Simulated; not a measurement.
CH$_{6}$AlFOS, singlet: at a first-order saddle point.

in.yaml

```yaml
crystal:
  periodic: [false, false, false]
  atoms:
    - {symbol: Al, position_ang: [-0.164117, -0.133200, 0.370106]}
    - {symbol: S, position_ang: [1.137371, 1.901183, 0.062473]}
    - {symbol: C, position_ang: [-1.506943, -0.432759, -0.988778]}
    - {symbol: F, position_ang: [-0.535323, -0.187607, 1.991658]}
    - {symbol: H, position_ang: [1.793864, 0.506037, 0.099109]}
    - {symbol: O, position_ang: [1.484501, -0.830782, 0.109531]}
    - {symbol: H, position_ang: [1.233975, 2.059229, 1.394132]}
    - {symbol: H, position_ang: [-1.102731, -0.278422, -1.993017]}
    - {symbol: H, position_ang: [-1.892026, -1.456111, -0.944178]}
    - {symbol: H, position_ang: [-2.358829, 0.241237, -0.864911]}
    - {symbol: H, position_ang: [1.910259, -1.388806, 0.763875]}
basis:
  gaussian: {orbitals: def2-TZVPP}
hamiltonian: {xc: {name: wB97M-V}}
```

Command:

```bash
dft run in.yaml --threads 8 --pin off --events-out ev --progress --plain --max-ram 19148MiB
```

The run's output:

```
Functional definition: wB97M-V
  name "wB97M-V"
  cite "Mardirossian & Head-Gordon, J. Chem. Phys. 144, 214110 (2016) doi:10.1063/1.4952647"
  cite "Becke, J. Chem. Phys. 107, 8554 (1997) doi:10.1063/1.475007"
  cite "Vydrov & Van Voorhis, J. Chem. Phys. 133, 244103 (2010) doi:10.1063/1.3521275"
  # Of w^i u^j: cxij and so on, Table III.
  parameter omega = 0.3/bohr
  parameter cx = 0.15
  parameter cx01 = 1.007
  parameter cx10 = 0.259
  parameter css00 = 0.443
  parameter css04 = -1.437
  parameter css10 = -4.535
  parameter css20 = -3.390
  parameter css43 = 4.278
  parameter cos00 = 1.000
  parameter cos10 = 1.358
  parameter cos20 = 2.924
  parameter cos21 = -8.812
  parameter cos60 = -1.390
  parameter cos61 = 9.142
  parameter b = 6.0
  parameter c = 0.01
  gx(w, u) = 1 - cx + cx01*u + cx10*w
  gss(w, u) = css00 + css04*u^4 + css10*w + css20*w^2 + css43*w^4*u^3
  gos(w, u) = cos00 + cos10*w + (cos20 + cos21*u)*w^2 + (cos60 + cos61*u)*w^6
  exchange = spin_sum(e_x_unif_sr(omega)*gx(b97_w, b97_u_x)) + cx*exact_x_sr(omega) + exact_x_lr(omega)
  correlation = spin_sum(e_c_pw_mod_same_spin*gss(b97_w, b97_u_same))
      + integral(e_c_pw_mod_opposite_spin*gos(b97_w_opposite, b97_u_opposite)) + vv10(b, c)
1404 factors; their error is unknown
327 factors; integrals over basis functions are off by at most 1.1e-5 eV
mean field evaluation 1: about -23327.3229 eV, gradient 6.8e1 eV
mean field evaluation 2: about -23327.1114 eV, gradient 7.3e1 eV
mean field evaluation 4: about -23335.3080 eV, gradient 2.3e0 eV
mean field evaluation 8: about -23335.3265 eV, gradient 5.6e-2 eV
mean field evaluation 16: about -23335.3365 eV, gradient 4.4e-5 eV
mean field -23335.33653665 eV, -857.5578004626 hartree, gradient 1.1e-5 eV, S^2 0.000000; 0 other end points of the search recorded, 0 dependent functions left out
reference -23335.33658972 eV, -857.5578024129 hartree; 29, 29 occupied and 232, 232 virtual orbitals, 1404 factors
Total energy: -23335.33658972 eV, -857.5578024129 hartree
```

The lines “mean field evaluation” count trial sets of orbitals through the whole run, from several starts and some on an approximate energy, so they need not fall steadily or lie above the final value.

Hardware: 8 CPU threads of an Intel Xeon 6975P-C, shared host. Wall time 2.2 s; peak host memory 0.76 GiB.
